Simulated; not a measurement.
Results of a calculation; reference values are marked as such.
Polarisability of neutral radon, [Rn], at imaginary frequency. Code: a radial shooting solver on a logarithmic mesh with Libxc functionals. Model: scalar-relativistic Kohn-Sham, exchange-only LDA, spin-polarised, spherical densities, finite nucleus; Fermi nuclear charge, rms radius 5.6915 fm. Response by self-consistent Sternheimer equations with the Hartree and adiabatic exchange-only LDA kernel, the relativistic mass of each level held fixed and spin-orbit coupling left out.

w (hartree),alpha1(iw) (bohr^3),alpha2(iw) (bohr^5)
0.00266,38.18,350.0
0.0143,38.12,349.6
0.0360,37.82,347.3
0.0697,36.87,340.0
0.118,34.72,323.2
0.186,30.93,292.2
0.280,25.57,245.7
0.413,19.39,188.9
0.605,13.44,131.1
0.892,8.553,81.41
1.35,5.039,44.81
2.12,2.745,21.48
3.59,1.312,8.638
6.94,0.4804,2.631
17.5,0.1102,0.4571

Static values: alpha1 = 38.18 bohr^3 (5.658 angstrom^3; uncoupled 65.27), alpha2 = 350.0 bohr^5, alpha3 = 7062 bohr^7. C6 = 477.7, C8 = 22400, triple-dipole C9 = 12840 atomic units. One-pole (London) frequency 4 C6 / (3 alpha1^2) = 0.437 hartree, against 0.247 for minus the highest occupied eigenvalue. Recommended static value: 35 bohr^3 (Schwerdtfeger and Nagle, 2023 table).

The run behind this took 1.8 s on one thread (processor not recorded).
